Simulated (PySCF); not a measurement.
C₃H₁₂OSi₂.
InChI=1S/C3H12OSi2/c1-4-2-3(5)6/h3H,2H2,1,5-6H3

A linear-response calculation (PySCF, def2-SVPD basis, gas phase, vertical, core orbitals frozen in the response) gave these numbers; the functional is withheld.

Orbital energies (eV): HOMO-3 -10.71, HOMO-2 -10.29, HOMO-1 -9.87, HOMO -9.18, LUMO 1.07, LUMO+1 1.48, LUMO+2 1.56.

| state | E (eV) | f | main configurations (H = HOMO, L = LUMO) |
| --- | --- | --- | --- |
| S1 | 7.26 | 0.022 | H→L (66%), H→L+2 (15%), H→L+1 (9%) |
| S2 | 7.87 | 0.013 | H→L+1 (47%), H-1→L (24%), H→L (12%) |
| S3 | 8.03 | 0.0058 | H-1→L (49%), H→L+1 (20%), H-1→L+1 (15%) |
| S4 | 8.16 | 0.023 | H→L+3 (42%), H→L+4 (27%), H→L+8 (11%) |
| S5 | 8.36 | 0.042 | H-2→L (38%), H-2→L+1 (14%), H-1→L+4 (9%) |
| S6 | 8.44 | 0.069 | H-1→L+4 (25%), H-2→L (21%) |

Triplets (Tamm–Dancoff): T1 7.06 eV, H→L (59%), H→L+2 (16%), H→L+1 (8%); T2 7.57 eV, H-1→L (46%), H-1→L+1 (22%), H→L+1 (13%); T3 7.78 eV, H→L+1 (24%), H→L (13%), H-1→L (10%); T4 7.88 eV, H→L+3 (16%), H-1→L+4 (12%), H-1→L+1 (12%).

Vertical ionisation energy by ΔSCF with the same functional: 9.94 eV. Mean static polarisability: 98.3 au.

**Question.** Which of these was used?
A. PBE0
B. CAM-B3LYP
C. PBE
D. HF

**Answer.** B. CAM-B3LYP is range-separated, 19% exact exchange at short range and 65% at long range (ω = 0.33 bohr⁻¹). In this run −ε(HOMO) = 9.18 eV differs from the ΔSCF value by -0.77 eV, and S1 differs from the orbital gap of 10.25 eV by -2.98 eV. The ratio −ε(HOMO)/IP is 0.92. Usual ranges for neutral molecules in this basis: 0.85 to 0.93 with CAM-B3LYP, 0.5 to 0.7 with PBE, 0.7 to 0.83 with PBE0; with Hartree–Fock the ratio is 1 or more (Koopmans' value less the relaxation energy is the ΔSCF value).

The calculation used TDDFT CAM-B3LYP/def2-SVPD, vertical, gas phase, core orbitals frozen in the response in PySCF 2.14.0, density-fitted response routines. Geometry: PBE0-D3(BJ)/def2-SVP, one conformer, isolated molecule.

Conformer computed: `[CH3:1][O:2][CH2:3][CH:4]([SiH3:5])[SiH3:6]`: C1–O2–C3–C4 176°, O2–C3–C4–Si5 -46°.

Time and hardware: the TDDFT CAM-B3LYP/def2-SVPD run behind this (18 atoms in its input) took 4.8 min of wall time on one thread (processor not recorded).
